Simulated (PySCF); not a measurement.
Mo(AsH3)(CO)5, C₅H₃AsMoO₅ (singlet state).
Structure used (PBE0-D3(BJ)/def2-SVP), in Å, numbered top down from 1:
```
atom  x, y, z in Å
Mo1    0.0044   -0.0060   -0.4899
As2   -0.0139   -0.0112    2.1031
H3     1.2518    0.2767    2.8812
H4    -0.4120   -1.2584    2.8624
H5    -0.9092    0.9501    2.8549
C6     0.0124   -0.0011   -2.4845
O7     0.0164    0.0006   -3.6316
C8     2.0478   -0.0104   -0.4905
O9     3.1919   -0.0113   -0.5039
C10   -2.0389    0.0052   -0.5045
O11   -3.1831    0.0131   -0.5298
C12    0.0117    2.0373   -0.4887
O13    0.0160    3.1817   -0.5044
C14   -0.0086   -2.0493   -0.5046
O15   -0.0195   -3.1933   -0.5253
```

The calculation used PySCF, PBE0-D3(BJ)/def2-SVP geometry optimisation, gas phase, def2 core potentials past Kr.

Task: Which atoms are bound to Mo1, and at what distances?

Result: 6 atoms: C6 1.995 Å, C14 2.043 Å, C8 2.043 Å, C12 2.043 Å, C10 2.043 Å, As2 2.593 Å. The nearest atom not counted as bound is O7, at 3.14 Å.

Task: List the angles at Mo1.

Result: 
| angle | degrees | distance of the outer atoms (Å) |
| --- | --- | --- |
| As2–Mo1–C6 | 179.8 | 4.59 |
| C12–Mo1–C14 | 179.6 | 4.09 |
| C8–Mo1–C10 | 179.5 | 4.09 |
| As2–Mo1–C8 | 90.4 | 3.31 |
| As2–Mo1–C14 | 90.3 | 3.31 |
| C8–Mo1–C14 | 90.2 | 2.90 |
| As2–Mo1–C12 | 90.1 | 3.30 |
| As2–Mo1–C10 | 90.0 | 3.30 |
| C10–Mo1–C14 | 89.9 | 2.89 |
| C8–Mo1–C12 | 89.9 | 2.89 |
| C6–Mo1–C12 | 89.9 | 2.85 |
| C10–Mo1–C12 | 89.9 | 2.89 |
| C6–Mo1–C10 | 89.8 | 2.85 |
| C6–Mo1–C8 | 89.8 | 2.85 |
| C6–Mo1–C14 | 89.7 | 2.85 |

Task: What is the shape at Mo1?

Result: Octahedral: the three widest angles are 179.8°, 179.6° and 179.5°, the others run from 89.7° to 90.4°. The Mo–C distances aren't all alike: 1.995 to 2.043 Å.

Task: What are the other bond lengths?

Result: C6–O7 1.147 Å; C8–O9 and 3 like bonds 1.144 Å. (A selection.)

Task: Give some angles away from the centre.

Result: Mo1–C6–O7 179.9°, Mo1–C8–O9 179.3°.

Point group: near Cs, missed by 0.09 Å at most; the miss may be what the optimiser left on a soft mode. Charge 0, singlet. No frequency check.

The run took 13 min wall on one thread, Intel Xeon at 2.50 GHz (x86_64), shared host, and the process peaked at 1.3 GiB of memory. This is the geometry optimisation.
